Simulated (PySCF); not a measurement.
Several orderings of computed values.

All species are isolated and taken at one optimised geometry, non-relativistic unless stated; the electronic structure was computed with PySCF and density fitting.

Dipoles, sizes and rotational constants follow the conformer. The torsions of the flexible species, by atom-mapped SMILES:
- `[O:1]=[C:2]([OH:3])[CH2:4][CH2:5][c:6]1[cH:7][cH:8][cH:9][s:10]1`: O1–C2–C4–C5 32°, C2–C4–C5–C6 67°, C4–C5–C6–C7 -99°, H–O3–C2–O1 0°
- `[CH3:1][CH2:2][Si@@H:3]([CH2:4][F:5])[CH2:6][NH:7][SiH3:8]`: C1–C2–Si3–C4 179°, C2–Si3–C4–F5 173°, C2–Si3–C6–N7 175°, Si3–C6–N7–Si8 -156°
- `[CH:1]#[C:2][CH2:3][CH2:4][CH2:5][C:6]#[N:7]`: C2–C3–C4–C5 65°, C3–C4–C5–C6 66°
- `[CH3:1][NH:2][C@@H:3]([CH3:4])[Si@H:5]([NH:6][CH3:7])[O:8][SiH3:9]`: C1–N2–C3–C4 65°, N2–C3–Si5–N6 40°, C3–Si5–N6–C7 45°, C3–Si5–O8–Si9 53°
- `[F:1][C:2]([F:3])([F:4])[P:5]1[CH2:6][CH:7]([SiH3:8])[CH2:9]1`: F1–C2–P5–C6 -153°
- `[F:1][Si:2]([F:3])([F:4])[SH:5]`: H–S5–Si2–F1 -60°
- `[F:1][CH:2]([F:3])[Si@@H:4]1[CH2:5][C@H:6]([CH2:7][SiH3:8])[SiH2:9]1`: F1–C2–Si4–C5 -179°, C5–C6–C7–Si8 61°
- `[PH-:1][c:2]1[cH:3][cH:4][cH:5][o:6]1`: H–P1–C2–C3 180°

The conformers of `C/C=C\[PH+]1CCC(=O)CC1`, `CN(C)[C@H]1C[C@H]2C[C@H]2C1` and `C[C@@H]1N[SiH2]N(C)[SiH2][C@H]1F` aren't listed.

Problem. Rank by dipole moment, highest first (PBE0/pcSseg-1 at GFN2-xTB geometries).
A. `CC[Si@@H](CF)CN[SiH3]`
B. `FC(F)(F)P1CC([SiH3])C1`
C. `C#CCCCC#N`
D. `O([Si@H]([C@@H](NC)C)NC)[SiH3]`
E. `O=C(O)CCc1cccs1`

Solution. C (3.78 D), A (2.70 D), B (2.20 D), E (1.10 D), D (0.91 D).

Problem. Give the two extremes of that set in atomic units.

Solution. `CN[C@@H](C)[Si@H](NC)O[SiH3]`: 0.36 au; `C#CCCCC#N`: 1.49 au.

Problem. Rank by HOMO–LUMO gap, lowest first (PBE0/pcSseg-1 at GFN2-xTB geometries).
A. `C/C=C\[PH+]1CCC(=O)CC1`
B. `F[Si](S)(F)F`
C. `FC(F)(F)P1CC([SiH3])C1`
D. `C(F)(F)[Si@@H]1C[C@H](C[SiH3])[SiH2]1`
E. `CN[C@@H](C)[Si@H](NC)O[SiH3]`
F. `O=C(O)CCc1cccs1`
G. `CC[Si@@H](CF)CN[SiH3]`
H. `CN(C)[C@H]1C[C@H]2C[C@H]2C1`

Solution. A (5.58 eV), F (6.29 eV), E (6.52 eV), D (6.88 eV), G (6.99 eV), C (7.12 eV), H (7.48 eV), B (8.57 eV).

Problem. By how much do the two ends of that ranking differ?

Solution. By 2.99 eV, between `F[Si](F)(F)S` and `C/C=C\[PH+]1CCC(=O)CC1`.

Problem. Rank by HOMO energy, lowest first (PBE0/pcSseg-1 at GFN2-xTB geometries).
A. `O=C(O)CCc1cccs1`
B. `FC(F)[Si@@H]1C[C@H](C[SiH3])[SiH2]1`
C. `C/C=C\[PH+]1CCC(=O)CC1`
D. `N(C[Si@H](CF)CC)[SiH3]`
E. `C[C@@H]1N[SiH2]N(C)[SiH2][C@H]1F`
F. `C#CCCCC#N`
G. `F[Si](F)(F)S`

Solution. C (-11.05 eV), G (-8.76 eV), F (-8.10 eV), B (-7.43 eV), E (-6.87 eV), A (-6.68 eV), D (-6.48 eV).

Problem. Rank by smallest rotational constant, highest first (GFN2-xTB).
A. `[PH-]c1ccco1`
B. `O=C(O)CCc1cccs1`
C. `C([Si@H](CC)CN[SiH3])F`
D. `FC(F)[Si@@H]1C[C@H](C[SiH3])[SiH2]1`
E. `[SiH3]C1CP(C(F)(F)F)C1`
F. `C#CCCCC#N`
G. `F[Si](F)(F)S`

Solution. G (2.282 GHz), A (1.739 GHz), F (1.426 GHz), B (0.684 GHz), E (0.614 GHz), C (0.525 GHz), D (0.405 GHz).

Problem. By how much do the two ends of that ranking differ?

Solution. By 1.877 GHz, between `F[Si](F)(F)S` and `FC(F)[Si@@H]1C[C@H](C[SiH3])[SiH2]1`.

Run times: 11 timed runs behind this (PBE0/pcSseg-1 NMR shielding; inputs of 6 to 25 atoms) needed 5.1 s to 2.1 min of wall time each (median 50 s), on one thread of various Arm Neoverse and Intel Xeon processors (where recorded). Some hosts were shared with other jobs, which can slow a run.
